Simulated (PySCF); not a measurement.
Precursor series Hf OH-OCH3. All species are isolated molecules in the gas phase. One relaxed conformer stands for each flexible species; it need not be the lowest.

Computed with B3LYP-D3(BJ)/def2-TZVP // BP86-D3(BJ)/def2-SVP in PySCF. B3LYP has the VWN-RPA correlation part, as in Gaussian. 

| species | mean distance from the central atom to its bonded neighbours (Å) | coordination number | charge on the central atom (Mulliken) (e) |
|---|---|---|---|
| 1 of 4 OH replaced by OCH3 ([Hf(OH)3(OCH3)]) | 1.944 | 4 | 1.60 |
| 2 of 4 OH replaced by OCH3 | 1.945 | 4 | 1.56 |
| 3 of 4 OH replaced by OCH3 ([Hf(OH)(OCH3)3]) | 1.946 | 4 | 1.53 |
| 4 of 4 OH replaced by OCH3 ([Hf(OCH3)4]) | 1.947 | 4 | 1.49 |
